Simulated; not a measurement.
Reactions of BH$_{6}$NSi (`B[SiH2]N`).

Computed with an electronic-structure code on PBE0-D4/def2-TZVP structures; ΔE is electronic, products minus reactants. CCSD(T)/CBS adds triple-zeta CCSD(T) − MP2 to the extrapolated MP2 energy (def2 sets, frozen cores). This one scheme is used for every species. Elements past krypton have def2 core potentials. For Te outer-core shells are correlated without core-valence functions, which leaves a few kJ/mol of doubt a bond. One conformer a species, not always the lowest.

```
                                                 reaction  CCSD(T)/CBS(def2) (kcal/mol)
    `B[SiH2]N` + `N[SiH](N)O` → `N[SiH2]N[SiH](N)O` + BH₃                             ?
`B[SiH2]N` + `O[Si](O)(O)O` → `BO[Si](O)(O)O` + `N[SiH3]`                         -36.7
                 `B[SiH2]N` + H₂Te → `B[TeH]` + `N[SiH3]`                         -25.5
      `B[SiH2]N` + `CN[SiH3]` → `BN(C)[SiH3]` + `N[SiH3]`                         -41.6
 `B[SiH2]N` + `N[SiH2][TeH]` → `B[Te][SiH2]N` + `N[SiH3]`                         -23.9
    `B[SiH2]N` + `N[SiH](O)F` → `N[SiH2]O[SiH](N)F` + BH₃                         -35.8
                  `B[SiH2]N` + `C=N` → `C=N[SiH2]N` + BH₃                             ?
                   `B[SiH2]N` + CH₃SH → `B[SiH2]CS` + NH₃                          11.1
                 `B[SiH2]N` + H₂Te → `N[SiH2][TeH]` + BH₃                         -21.4
                  `B[SiH2]N` + CH₃NH₂ → `CN[SiH2]N` + BH₃                             ?
```

Q: Fill in the missing values. (Estimate.)

A: the program gave: `B[SiH2]N` + `N[SiH](N)O` → `N[SiH2]N[SiH](N)O` + BH₃: -24.7 kcal/mol; `B[SiH2]N` + `C=N` → `C=N[SiH2]N` + BH₃: -16.4 kcal/mol; `B[SiH2]N` + CH₃NH₂ → `CN[SiH2]N` + BH₃: -20.3 kcal/mol.

Largest T1 diagnostic: 0.015, for `B[TeH]`.

Wall-clock times of runs on species here (3 to 15 atoms): PBE0-D4/def2-TZVP relaxation (22 runs), 1.4 s to 1.9 min each on 2 to 4 threads, plus one NVIDIA H100 GPU for 2 of the runs; PBE0-D4/def2-TZVP vibrational analysis (20 runs), 1.5 s to 4.1 min each on 2 to 4 threads. They ran on various AMD EPYC, Arm Neoverse and Intel Xeon processors (where recorded). Some hosts and some GPUs were shared, and the program was a development build.
